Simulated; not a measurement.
A made-up structure of CH₄BFSi, closed shell:

```
atom    x (Å)    y (Å)    z (Å)
  B1  -0.8761   1.5341  -0.5783
 Si2  -0.0734  -0.5045  -0.4822
  C3   0.9568  -1.1391   0.9991
  F4  -0.4031  -1.6070  -1.8509
  H5  -1.5972   2.0015  -1.5988
  H6  -0.6030   2.3199   0.4679
  H7   1.4367  -2.2454   1.1336
  H8   1.1593  -0.3595   1.9097
```

It is relaxed with PBE-D4/def2-SVP and then PBE0-D4/def2-TZVP. Atoms count as bonded within 1.22 times the sum of their covalent radii (H–H: 0.88 Å). The end point is not checked to be a true minimum.

Problem. Does its bonding change? (Judge from chemistry; the calculation decides.)

Solution. By the calculation: No: no bond forms or breaks.

Where it ends: The first stage lowers the energy by 1.62 eV in 5 steps. It ends as CH₄BFSi ([BH2][Si]([CH2])[F]):
```tsv
atom	x (Å)	y (Å)	z (Å)
B1	-0.7822	1.3699	-0.5162
Si2	-0.0653	-0.4505	-0.4299
C3	0.8547	-1.0176	0.8923
F4	-0.3606	-1.4339	-1.6525
H5	-1.4256	1.7857	-1.4285
H6	-0.5396	2.0730	0.4171
H7	1.2834	-2.0052	1.0122
H8	1.0352	-0.3215	1.7055
```

Labels in which every atom is bracketed show which atoms are joined, not bond orders.

For scale, one of the runs: PBE0-D4/def2-TZVP relaxation, 154 basis functions, launched by `dft run in.yaml --threads 2 --pin off --events-out ev --progress --plain --max-ram 4352MiB`. Hardware: 2 CPU threads of an Arm Neoverse V2, shared host. Wall time about 20 s.
